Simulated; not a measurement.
All-electron atom: neutral californium in [Rn] 5f10 7s2 (the NIST ground configuration).

All-electron calculation, Dirac Kohn-Sham, PBE, spin-unpolarised, spherical densities, finite nucleus; open shells fill j = l - 1/2 first; Fermi nuclear charge, rms radius 5.84 fm (estimated from 0.836 A^(1/3) + 0.57 fm). Program: a radial shooting solver on a logarithmic mesh with Libxc functionals.

Energy parts (hartree):
total: -33075.6518
kinetic: 41981.7625
electron-nucleus: -86749.2489
Hartree: 12231.1303
exchange-correlation: -539.2957

Orbitals (lengths in bohr, moments of r in powers of bohr; <r^-3> diverges for s and p1/2; r(90%) holds 90 % of the orbital's charge):
orbital	occ.	eigenvalue (hartree)	r(90%)	<r^-3>	<r>
1s1/2	2	-4965.065	0.0231	-	0.01240
2s1/2	2	-950.2615	0.0814	-	0.05117
2p1/2	2	-919.6428	0.0700	-	0.04100
2p3/2	4	-726.1279	0.0848	44570	0.05208
3s1/2	2	-244.6063	0.198	-	0.1336
3p1/2	2	-230.3252	0.190	-	0.1250
3p3/2	4	-185.0025	0.217	11370	0.1448
3d3/2	4	-162.3944	0.193	2037	0.1244
3d5/2	6	-153.5516	0.201	1506	0.1301
4s1/2	2	-64.51384	0.414	-	0.2887
4p1/2	2	-57.88967	0.414	-	0.2858
4p3/2	4	-45.70131	0.467	3108	0.3240
4d3/2	4	-35.18946	0.471	529.7	0.3182
4d5/2	6	-33.00158	0.486	380.3	0.3293
4f5/2	6	-19.15340	0.482	97.59	0.3132
4f7/2	8	-18.55383	0.489	90.52	0.3185
5s1/2	2	-14.65757	0.832	-	0.5903
5p1/2	2	-11.95334	0.866	-	0.6091
5p3/2	4	-8.85899	0.980	784.3	0.6897
5d3/2	4	-4.88957	1.10	113.7	0.7583
5d5/2	6	-4.42984	1.14	80.08	0.7862
5f5/2	6	-0.17217	1.93	10.19	1.185
5f7/2	4	-0.11325	2.04	9.033	1.241
6s1/2	2	-2.04452	1.86	-	1.307
6p1/2	2	-1.25069	2.12	-	1.462
6p3/2	4	-0.77848	2.55	109.9	1.745
6d3/2	0	-0.03808	6.24	4.003	3.667
6d5/2	0	-0.02378	7.28	2.226	4.219
7s1/2	2	-0.14605	5.87	-	3.948
7p1/2	0	-0.04825	8.41	-	5.500
7p3/2	0	-0.02802	10.3	4.679	6.722

The highest occupied level is 5f7/2 at -3.082 eV. For comparison, the ionisation energy in NIST's Atomic Spectra Database is 6.282 eV (measured). In exact Kohn-Sham theory the highest level is minus the ionisation energy, but local and semilocal functionals leave it too shallow, through self-interaction and a potential that decays too fast; potentials with the right tail come closer. Summed over all electrons, <r^2> = 91.24 bohr^2, which gives a Langevin (diamagnetic) susceptibility term of -72.3 x 10^-6 cm^3/mol.

Beside tabulated values, note that spin-unpolarised runs miss the spin-polarisation part of the exchange energy of open shells.

Cost: the run behind this needed 0.26 s of wall time on one thread of Intel Xeon Platinum 8488C. The host was shared, so the time is rough.
